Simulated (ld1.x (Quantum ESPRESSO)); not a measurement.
# BLYP TM dataset for technetium (Tc), scalar-relativistic all-electron reference.

Input for ld1.x (Quantum ESPRESSO) 7.5:

```
&input
   title='Tc', zed=43., rel=1, dft='BLYP', iswitch=3,
   config='[Kr] 4d5 5s2 5p0',
   nld=3, rlderiv=3.05, eminld=-5.0, emaxld=5.0, deld=0.02
 /
 &inputp
   pseudotype=2, tm=.true., lloc=-1, rcloc=2.10,
   nlcc=.true., new_core_ps=.true., rcore=1.35,
   file_pseudopw='Tc.UPF', file_wfcaegen='ae.wfc', file_wfcncgen='nc.wfc', file_beta='beta', file_chi='chi'
 /
3
5S  1  0   2.00   0.00  2.80  2.80  0.0
4P  2  1   6.00   0.00  1.85  1.85  0.0
4D  3  2   5.00   0.00  2.05  2.05  0.0
 &test
   configts(1)='4p6 4d5 5s2 5p0'
 /
```

Command:

```bash
ld1.x < Tc.in > Tc.out
```

The program printed (shortened: banner, matrices, multipoles, cross overlaps and the repeated all-electron block are left out):

```
Program LD1 v.7.5
     --------------------------- All-electron run ----------------------------

     Tc
     scalar relativistic calculation

     atomic number is 43.00
     dft =BLYP   lsd =0 sic =0 latt =0  beta=0.20 tr2=1.0E-14
     Exchange-correlation= BLYP
                           (   1   3   1   3   0   0   0)
     mesh =1231 r(mesh) = 100.86670 a.u. xmin = -7.00 dx = 0.01250
     1 Ry =  13.60569312 eV, c = 137.03599908

     n l     nl                  e(Ry)          e(Ha)          e(eV)
     1 0     1S 1( 2.00)     -1534.1028      -767.0514    -20872.5315
     2 0     2S 1( 2.00)      -218.8658      -109.4329     -2977.8210
     2 1     2P 1( 6.00)      -195.9036       -97.9518     -2665.4047
     3 0     3S 1( 2.00)       -38.0936       -19.0468      -518.2897
     3 1     3P 1( 6.00)       -30.5584       -15.2792      -415.7680
     4 0     4S 1( 2.00)        -5.3807        -2.6903       -73.2076
     4 1     4P 1( 6.00)        -3.3182        -1.6591       -45.1470
     3 2     3D 1(10.00)       -18.3579        -9.1790      -249.7723
     4 2     4D 1( 5.00)        -0.4769        -0.2385        -6.4888
     5 0     5S 1( 2.00)        -0.3643        -0.1821        -4.9565
     5 1     5P 1( 0.00)        -0.0983        -0.0492        -1.3380

     final scf error:  9.1E-15 reached in  26 iterations

     Etot =   -8572.285000 Ry,   -4286.142500 Ha, -116631.879073 eV

     Ekin =    8852.023178 Ry,    4426.011589 Ha,  120437.910873 eV
     Encl =  -20658.003188 Ry,  -10329.001594 Ha, -281066.451914 eV
     Eh   =    3491.201243 Ry,    1745.600622 Ha,   47500.212748 eV
     Exc  =    -257.506233 Ry,    -128.753116 Ha,   -3503.550780 eV

     normalization and overlap integrals

     s(1S/1S) =  1.000000  <r> =   0.0343  <r2> =    0.0016  r(max) =   0.0224
     s(2S/2S) =  1.000000  <r> =   0.1496  <r2> =    0.0264  r(max) =   0.1257
     s(2P/2P) =  1.000000  <r> =   0.1304  <r2> =    0.0208  r(max) =   0.1004
     s(3S/3S) =  1.000000  <r> =   0.4155  <r2> =    0.1977  r(max) =   0.3730
     s(3P/3P) =  1.000000  <r> =   0.4165  <r2> =    0.2018  r(max) =   0.3638
     s(4S/4S) =  1.000000  <r> =   1.0566  <r2> =    1.2655  r(max) =   0.9525
     s(4P/4P) =  1.000000  <r> =   1.1718  <r2> =    1.5749  r(max) =   1.0266
     s(3D/3D) =  1.000000  <r> =   0.3991  <r2> =    0.1912  r(max) =   0.3131
     s(4D/4D) =  1.000000  <r> =   1.7279  <r2> =    3.6857  r(max) =   1.2697
     s(5S/5S) =  1.000000  <r> =   3.3068  <r2> =   12.5908  r(max) =   2.7218
     s(5P/5P) =  1.000000  <r> =   4.8610  <r2> =   28.0879  r(max) =   3.7203

     ------------------------ End of All-electron run ------------------------

     --------------------- Generating NC pseudopotential ---------------------

      Generating local potential from pseudized AE potential:
      Matching radius rcloc =   2.1000

      Local pseudo, rcloc= 2.093 Estimated cut-off energy=     5.71 Ry

      Computing core charge for nlcc:

       r > 1.35 : true rho core
      Core charge pseudized with two Bessel functions
      Integrated core pseudo-charge :   3.56

      Wfc   5S  rcut= 2.826  Using Troullier-Martins method

      Wfc   4P  rcut= 1.847  Using Troullier-Martins method

      Wfc   4D  rcut= 2.042  Using Troullier-Martins method

     ------------------- End of pseudopotential generation -------------------

     Computing logarithmic derivative in   3.06507
     Computing logarithmic derivative in   3.06507
     Computing the partial wave expansion
     R is outside the sphere for l=    0 j= 0.00
     R is outside the sphere for l=    1 j= 0.00
     R is outside the sphere for l=    2 j= 0.00

     ---------------------- Testing the pseudopotential ----------------------

     Tc
     scalar relativistic calculation

     atomic number is 43.00   valence charge is 13.00
     dft =BLYP   lsd =0 sic =0 latt =0  beta=0.20 tr2=1.0E-14
     mesh =1231 r(mesh) = 100.86670 xmin = -7.00 dx = 0.01250

     n l     nl             e AE (Ry)        e PS (Ry)    De AE-PS (Ry)
     2 1     4P   1( 6.00)       -3.31824       -3.31824        0.00000
     3 2     4D   1( 5.00)       -0.47691       -0.47692        0.00000
     1 0     5S   1( 2.00)       -0.36429       -0.36429        0.00000
     3 1     5P   1( 0.00)       -0.09834       -0.09724       -0.00110

     eps = 7.1E-15  iter =  6

     Etot =   -8572.285000 Ry,   -4286.142500 Ha, -116631.879073 eV
     Etotps =  -118.262557 Ry,     -59.131279 Ha,   -1609.044060 eV

     Ekin =      47.275315 Ry,      23.637657 Ha,     643.213423 eV
     Encl =    -222.920386 Ry,    -111.460193 Ha,   -3032.986356 eV
     Ehrt =      93.733485 Ry,      46.866742 Ha,    1275.309029 eV
     Ecxc =     -20.279622 Ry,     -10.139811 Ha,    -275.918312 eV
     (Ecc =      -4.440403 Ry,      -2.220202 Ha,     -60.414764 eV)
     Epseu=     -16.071349 Ry,      -8.035675 Ha,    -218.661844 eV

     ---------------------- End of pseudopotential test ----------------------
```

Note: ghost state, extra bound levels that the all-electron valence spectrum of the same l lacks: s at -22.8 eV. A true bound ghost makes a file unfit for plane-wave use.

Generation and configuration tests took about 1.8 s on one core of a shared server CPU.
